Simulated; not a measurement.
U58+, 34 electrons, occupied as [Ar] 3d10 4s2 4p4 (the NIST ground configuration).

Method: scalar-relativistic Kohn-Sham, exchange-only LDA, spin-polarised, spherical densities, point nucleus; open shells are filled with parallel spins first (spin-orbit coupling, left out, can overturn this in heavy ions); computed with a radial shooting solver on a logarithmic mesh with Libxc functionals.

Energy parts (eV):
| part | energy |
|---|---|
| total | -686689.99 |
| kinetic | 820943.63 |
| electron-nucleus | -1616783.98 |
| Hartree | 117804.60 |
| exchange | -8654.24 |

Orbitals (lengths in bohr, moments of r in powers of bohr; <r^-3> diverges for s and p1/2; r(max) is where P^2 peaks; r(90%) holds 90 % of the orbital's charge):
\begin{tabular}{lrrrrr}
orbital & occ. & eigenvalue (eV) & r(90%) & r(max) & <r^-3> \\ \hline
1s up & 1 & -119402.2 & 0.0253 & 0.008119 & - \\
1s down & 1 & -119399.0 & 0.0253 & 0.008119 & - \\
2s up & 1 & -25041.95 & 0.0894 & 0.04826 & - \\
2s down & 1 & -25039.96 & 0.0894 & 0.04826 & - \\
2p up & 3 & -21369.51 & 0.0872 & 0.04124 & 47650 \\
2p down & 3 & -21366.87 & 0.0872 & 0.04125 & 47640 \\
3s up & 1 & -8673.374 & 0.213 & 0.1356 & - \\
3s down & 1 & -8670.474 & 0.213 & 0.1356 & - \\
3p up & 3 & -7644.099 & 0.222 & 0.1380 & 12030 \\
3p down & 3 & -7640.874 & 0.222 & 0.1380 & 12040 \\
3d up & 5 & -6790.104 & 0.207 & 0.1122 & 1345 \\
3d down & 5 & -6787.180 & 0.207 & 0.1122 & 1346 \\
4s up & 1 & -4192.347 & 0.409 & 0.2863 & - \\
4s down & 1 & -4181.010 & 0.409 & 0.2861 & - \\
4p up & 3 & -3807.690 & 0.430 & 0.2998 & 4218 \\
4p down & 1 & -3796.277 & 0.430 & 0.2997 & 4221 \\
4d up & 0 & -3467.973 & 0.432 & 0.2928 & 468.2 \\
4d down & 0 & -3457.065 & 0.432 & 0.2926 & 469.0 \\
5s up & 0 & -2460.104 & 0.673 & 0.5035 & - \\
5s down & 0 & -2454.096 & 0.674 & 0.5040 & - \\
\end{tabular}

The highest occupied level is 4p down at -3796.3 eV. Summed over all electrons, <r^2> = 1.045 bohr^2, which gives a Langevin (diamagnetic) susceptibility term of -0.827 x 10^-6 cm^3/mol.

Run time: the calculation behind this needed 0.3 s (wall time) on one thread (processor not recorded).
